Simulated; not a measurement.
Isoelectronic series with 38 electrons, all held in the configuration [Kr] 5s2, which need not be the ground one along the series. All-electron calculation, Dirac Kohn-Sham, PBE, spin-unpolarised, spherical densities, point nucleus. Program: a radial shooting solver on a logarithmic mesh with Libxc functionals. Total energies (hartree) and orbital eigenvalues (eV):

| ion | E (hartree) | 5s1/2 | 4p3/2 |
|---|---|---|---|
| Sr | -3179.79759 | -3.5259 | -22.4432 |
| Zr2+ | -3598.04529 | -18.8985 | -53.0449 |
| Mo4+ | -4045.10956 | -40.6100 | -92.7142 |
| Ru6+ | -4521.14749 | -67.8091 | -140.3974 |
| Pd8+ | -5026.38491 | -100.1761 | -195.6921 |
| Cd10+ | -5561.09141 | -137.5547 | -258.3896 |
| Sn12+ | -6125.57214 | -179.8632 | -328.3688 |
| Te14+ | -6720.16461 | -227.0614 | -405.5559 |
| Xe16+ | -7345.23770 | -279.1349 | -489.9056 |
| Ba18+ | -8001.1920 | -336.0873 | -581.3914 |
| Ce20+ | -8688.4606 | -397.9353 | -679.9998 |
| Nd22+ | -9407.5112 | -464.7061 | -785.7267 |
| Sm24+ | -10158.8476 | -536.4360 | -898.5750 |
| Gd26+ | -10943.0125 | -613.1687 | -1018.553 |
| Dy28+ | -11760.5903 | -694.9554 | -1145.675 |
| Er30+ | -12612.2110 | -781.8542 | -1279.957 |
| Yb32+ | -13498.5534 | -873.9300 | -1421.419 |
| Hf34+ | -14420.3501 | -971.2547 | -1570.085 |
| W36+ | -15378.3926 | -1073.907 | -1725.980 |
| Os38+ | -16373.5372 | -1181.974 | -1889.133 |
| Pt40+ | -17406.7118 | -1295.550 | -2059.572 |
| Hg42+ | -18478.9238 | -1414.738 | -2237.332 |
| Pb44+ | -19591.2694 | -1539.651 | -2422.444 |
| Po46+ | -20744.9440 | -1670.411 | -2614.945 |

Run times: 24 timed runs behind this took 0.1 to 0.12 s of wall time each (median 0.11 s), on one thread (processor not recorded).
